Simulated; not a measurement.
Results of a calculation; reference values are marked as such.
The thorium ion Th4+, 86 electrons, occupied as [Rn]. Code: a radial shooting solver on a logarithmic mesh with Libxc functionals. Model: scalar-relativistic Kohn-Sham, PBE, spin-polarised, spherical densities, finite nucleus; Fermi nuclear charge, rms radius 5.7848 fm.

X-ray form factor f0, the Fourier transform of the density (f0(0) = 86):

sin(theta)/lambda (1/angstrom)  f0 (electrons)
0.05                                    85.141
0.1                                     82.738
0.15                                    79.235
0.2                                     75.170
0.25                                    71.008
0.3                                     67.042
0.4                                     60.083
0.5                                     54.246
0.6                                     49.164
0.8                                     40.748
1                                       34.347
1.25                                    28.209
1.5                                     23.382
2                                       17.049

Timing: the calculation behind this needed 0.32 s (wall time) on one thread (processor not recorded).
